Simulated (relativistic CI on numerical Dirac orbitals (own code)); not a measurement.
Electric-dipole lines of Cm⁸⁷⁺

Computed by Dirac-Coulomb-Breit CI, orbitals from a KLI potential per configuration, QED by a radiative potential, unscaled Slater integrals (own radial code, finite nucleus).

Configuration list (outside the closed core 1s2): 2s2 2p5, 2s 2p6, 2s2 2p4 3s, 2s2 2p4 3p, 2p6 3s, 2s2 2p4 3d, 2p6 3p, 2p6 3d, 2s 2p5 3s, 2s 2p5 3p, 2s 2p5 3d, 2s2 2p4 4s, 2s2 2p4 4p, 2s2 2p4 4d, 2s2 2p4 4f, 2s2 2p3 3s2. Levels of other configurations are missing.

```tsv
λ vac (nm)	Lower	Upper	A (s⁻¹)	log gf	S velocity/length
0.05945	2s2 2p5 2P°_3/2 [1]	2s2 2p4 3d 2D_3/2 [61]	5.53e+15	0.07	0.99
0.05947	2s2 2p5 2P°_3/2 [1]	2s2 2p4 3d 2F_5/2 [60]	4.09e+15	0.11	0.99
0.07588	2s2 2p5 2P°_3/2 [1]	2s2 2p4 3d 2D_5/2 [25]	2.86e+15	0.17	0.99
0.07591	2s2 2p5 2P°_1/2 [2]	2s2 2p4 3d 2P_1/2 [69]	8.76e+15	0.18	0.99
0.07593	2s2 2p5 2P°_1/2 [2]	2s2 2p4 3d 2D_3/2 [68]	8.49e+15	0.47	0.99
0.07596	2s 2p6 2S_1/2 [3]	2s 2p5 3d 2P°_3/2 [119]	6.11e+15	0.33	0.99
0.07615	2s2 2p5 2P°_3/2 [1]	2s2 2p4 3d 2P_3/2 [24]	5.95e+15	0.32	0.99
0.07615	2s2 2p5 2P°_3/2 [1]	2s2 2p4 3d 2D_5/2 [23]	5.24e+15	0.44	0.99
0.07639	2s 2p6 2S_1/2 [3]	2s 2p5 3d 2P°_1/2 [116]	8.53e+15	0.17	0.99
0.21695	2s2 2p4 3p 4D°_7/2 [10]	2s2 2p4 4d 4F_9/2 [89]	4.16e+14	0.47	0.99
0.21697	2s2 2p4 3p 2D°_5/2 [11]	2s2 2p4 4d 2F_7/2 [90]	3.24e+14	0.26	0.99
0.22274	2s2 2p4 3d 2D_3/2 [19]	2s2 2p4 4f 2F°_5/2 [110]	7.57e+14	0.53	1.01
0.22311	2s2 2p4 3d 4D_5/2 [17]	2s2 2p4 4f 2G°_7/2 [99]	6.30e+14	0.58	1.00
0.22331	2s2 2p4 3d 2F_7/2 [15]	2s2 2p4 4f 2G°_9/2 [97]	8.27e+14	0.79	1.00
0.23290	2s2 2p4 3d 2G_9/2 [63]	2s2 2p4 4f 2H°_11/2 [182]	8.42e+14	0.91	1.00
0.23318	2s2 2p4 3d 4F_9/2 [20]	2s2 2p4 4f 4G°_11/2 [102]	8.41e+14	0.92	1.00
0.23324	2s2 2p4 3d 2F_7/2 [21]	2s2 2p4 4f 2G°_9/2 [101]	7.05e+14	0.76	1.00
0.23395	2s2 2p4 3d 2D_5/2 [25]	2s2 2p4 4f 2F°_7/2 [111]	7.85e+14	0.71	0.99
0.23545	2s2 2p4 3d 2D_5/2 [23]	2s2 2p4 4f 2F°_7/2 [105]	5.96e+14	0.60	1.00
0.77777	2s2 2p4 3s 4P_5/2 [4]	2s2 2p4 3p 4D°_7/2 [10]	2.34e+13	0.23	1.04
```

Terms are leading LS components. Brackets give the number of a level in order of energy, since labels repeat. The list gives strong lines, with weight on those to low levels, among the lowest 193 of 205 levels, so that lines to higher ones, which can be the strongest, are missing. Levels whose partners in the same complex of configurations lie outside the list can be far off, and so can their lines. Rates are taken at the computed energies, electric ones in the length gauge. A velocity-to-length ratio far from 1 marks an uncertain rate.

At this charge energies of transitions that change n are usually good to better than 1 %, and those within a shell (Δn = 0) to a few per cent.

LS names give the leading component of a level, which can be under half, so a name can repeat, a term be missing and a line seem to break the LS rules.

The run behind this took 1.2 s of wall time on one thread (processor not recorded).
